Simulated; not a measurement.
Kinetic energies: the exact non-interacting value of the Kohn-Sham orbitals and orbital-free approximations, as 100 (|E| - |E exact|)/|E exact|, negative where the magnitude is too small. Species: Si2+ [Ne] 3s2; No+ [Rn] 5f14 7s1. Calculated with a radial shooting solver on a logarithmic mesh with Libxc functionals: non-relativistic Kohn-Sham, LDA (Slater exchange, Perdew-Wang correlation), spin-polarised, spherical densities, point nucleus. Every spin shell is full or empty, so the densities are truly spherical. Functionals are evaluated on that one density, not self-consistently.

exact (hartree): Si2+ 286.650; No+ 32774.9
Thomas-Fermi: Si2+ -7.58; No+ -4.26
TF + vW/9: Si2+ -0.53; No+ -0.64
TF + vW/5: Si2+ +5.10; No+ +2.26
APBEK: Si2+ +0.27; No+ +0.05
revAPBEK: Si2+ +0.66; No+ +0.17
Thakkar: Si2+ -0.03; No+ -0.84
Pearson: Si2+ -1.74; No+ -0.76
DePristo-Kress: Si2+ 0.00; No+ -0.20
Ernzerhof: Si2+ +0.16; No+ -0.45

Of two timed runs behind this, the shorter needed 0.25 s of wall time and the longer 0.76 s, on one thread (processor not recorded).
